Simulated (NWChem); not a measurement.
# C$_{2}$H$_{2}$O$_{3}$; SMILES O1C(OC1)=O

```xyz
7

O      0.0000     0.0000     1.7483
C      0.0000     0.0000     0.5734
O      0.0000    -1.0089    -0.3432
C      0.0000     0.0000    -1.3381
O      0.0000     1.0089    -0.3432
H     -0.9151     0.0000    -1.9501
H      0.9151     0.0000    -1.9501
```
Atoms are numbered in this order, from 1.

Results from NWChem. Pople sets run with spherical d functions. Geometry: optimised at PBE0/def2-SVP. Vzz is the largest principal value of the second derivative of the potential at the nucleus (NWChem prints the opposite sign); η is the asymmetry. Non-relativistic.

For level PBE0/cc-pVTZ:

```yaml
Vzz O1 (a.u.): -1.128
"η O1": 0.04
Vzz O5 (a.u.): 1.540
```

### Question
Estimate the same quantities for level Hartree-Fock/6-31G*.

### Answer
Vzz O1 (a.u.): -1.378
η O1: 0.15
Vzz O5 (a.u.): 1.599
